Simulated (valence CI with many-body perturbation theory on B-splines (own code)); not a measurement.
Level structure of Rn LXIV

Method: valence CI with perturbative core correlation (CI+MBPT): five valence electrons over a frozen Dirac-Fock core [Ar], radial functions for each j: 7 s, 7 p, 8 d, 6 f, 4 g, 1 h, with the one-electron correlation potential Σ1, the two-electron term Σ2, the three-electron term Σ3, Breit, model QED; selected CI, second order for the rest (own B-spline code, finite nucleus).

The last digits are not significant, and no measured levels were compared; by estimate large intervals hold to a few tenths of a per cent, small ones and those within an open d or f shell to about a per cent. The list stops below the first excitations out of the core. Only levels of the ground parity were solved; by the run's estimate the other parity begins above the list, which can be wrong where configurations are misplaced.

Levels 1 to 21 of 21, with energies above the lowest level, (3d3/2^4 3d5/2) J=5/2. "Leading %" is the weight of the configuration and term that name the level; weights of strongly mixed levels are sums over their largest components and can fall short. In the jj column 3d3/2^4 stands for four electrons in 3d with j = 3/2. Lifetimes count E1, E2, E3, M1 and M2 decay at the calculated energies, and are blank where another channel may lead or the interval is too uncertain; long ones can be off by a factor of two.

| No. | Configuration | Term | J | E (cm⁻¹) | Leading % | g | Lifetime | Leading jj |
| --- | --- | --- | --- | --- | --- | --- | --- | --- |
| 1 | 3d5 | 2D | 5/2 | 0 | 28 | 1.230 |  | 3d3/2^4 3d5/2 (99 %) |
| 2 | 3d5 | 6S | 5/2 | 1047600 | 30 | 1.313 | 29.3 ns | 3d3/2^3 3d5/2^2 (98 %) |
| 3 | 3d5 | 4G | 7/2 | 1153800 | 30 | 1.157 | 67.9 ns | 3d3/2^3 3d5/2^2 (100 %) |
| 4 | 3d5 | 2H | 11/2 | 1159800 | 47 | 1.085 |  | 3d3/2^3 3d5/2^2 (100 %) |
| 5 | 3d5 | 4D | 3/2 | 1177800 | 37 | 1.113 | 31.3 ns | 3d3/2^3 3d5/2^2 (100 %) |
| 6 | 3d5 | 2G | 9/2 | 1222100 | 36 | 1.121 | 123 μs | 3d3/2^3 3d5/2^2 (99 %) |
| 7 | 3d5 | 2D | 5/2 | 1265000 | 40 | 1.117 | 3.00 μs | 3d3/2^3 3d5/2^2 (98 %) |
| 8 | 3d5 | 2F | 7/2 | 1304800 | 39 | 1.057 | 1.03 μs | 3d3/2^3 3d5/2^2 (99 %) |
| 9 | 3d5 | 2S | 1/2 | 1316100 | 36 | 1.723 | 16.9 μs | 3d3/2^3 3d5/2^2 (97 %) |
| 10 | 3d5 | 2D | 3/2 | 1494800 | 66 | 0.803 | 549 ns | 3d3/2^3 3d5/2^2 (97 %) |
| 11 | 3d5 | 6S | 5/2 | 2189900 | 39 | 1.326 | 15.5 ns | 3d3/2^2 3d5/2^3 (98 %) |
| 12 | 3d5 | 4G | 11/2 | 2273400 | 51 | 1.086 | 40.2 ns | 3d3/2^2 3d5/2^3 (100 %) |
| 13 | 3d5 | 4D | 7/2 | 2276800 | 52 | 1.203 | 26.9 ns | 3d3/2^2 3d5/2^3 (100 %) |
| 14 | 3d5 | 4G | 9/2 | 2295400 | 65 | 1.135 | 40.2 ns | 3d3/2^2 3d5/2^3 (99 %) |
| 15 | 3d5 | 2I | 13/2 | 2317300 | 100 | 1.060 | 213 ns | 3d3/2^2 3d5/2^3 (100 %) |
| 16 | 3d5 | 4D | 1/2 | 2355600 | 79 | 0.405 | 21.4 ns | 3d3/2^2 3d5/2^3 (99 %) |
| 17 | 3d5 | 4P | 3/2 | 2365600 | 54 | 1.150 | 16.8 ns | 3d3/2^2 3d5/2^3 (99 %) |
| 18 | 3d5 | 2F | 5/2 | 2371500 | 42 | 1.017 | 29.5 ns | 3d3/2^2 3d5/2^3 (99 %) |
| 19 | 3d5 | 2H | 9/2 | 2420300 | 54 | 1.090 | 27.1 ns | 3d3/2^2 3d5/2^3 (100 %) |
| 20 | 3d5 | 2G | 7/2 | 2443300 | 61 | 0.974 | 83.2 ns | 3d3/2^2 3d5/2^3 (100 %) |
| 21 | 3d5 | 2D | 3/2 | 2467100 | 82 | 0.856 | 64.4 ns | 3d3/2^2 3d5/2^3 (97 %) |

The ionisation energy to 3d4 3P_0 of the next ion comes out as 6964.3 eV (NIST: 6964 ± 19 eV (theoretical)). All 21 levels together are meant to be complete up to 2469600 cm⁻¹.

The run behind this needed 1.8 min of wall time on one thread of Intel Xeon 6975P-C (Granite Rapids). The host was shared with other jobs, which can slow a run.
